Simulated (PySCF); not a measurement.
Bi(Me)2(Et), SMILES [CH3][Bi]([CH3])[CH2]C (GFN2-xTB optimised geometry):

```
16

Bi    -0.823    -0.916     0.000
C      1.448    -0.916     0.000
H      1.810    -0.002    -0.447
H      1.812    -1.762    -0.568
H      1.818    -0.984     1.015
C     -0.942     1.352     0.000
H     -0.058     1.762    -0.466
H     -1.009     1.717     1.017
H     -1.818     1.671    -0.550
C     -0.973    -1.084    -2.277
C     -0.088    -0.107    -3.024
H     -2.016    -0.928    -2.542
H     -0.710    -2.107    -2.538
H      0.956    -0.261    -2.765
H     -0.357     0.917    -2.778
H     -0.191    -0.235    -4.103
```

Computed with PBE0/def2-TZVP, def2 effective core potentials past Kr run with PySCF.

Problem. What are the frontier orbital energies and the dipole moment?

Solution. HOMO-2 -7.73 eV, HOMO-1 -7.42 eV, HOMO -6.43 eV, LUMO 0.13 eV, LUMO+1 0.19 eV; dipole moment 0.21 D.

On the same geometry PBE/def2-TZVP, def2 effective core potentials past Kr (PySCF) gives HOMO-2 -6.60 eV, HOMO-1 -6.32 eV, HOMO -5.47 eV, LUMO -0.58 eV, LUMO+1 -0.52 eV; dipole moment 0.22 D.
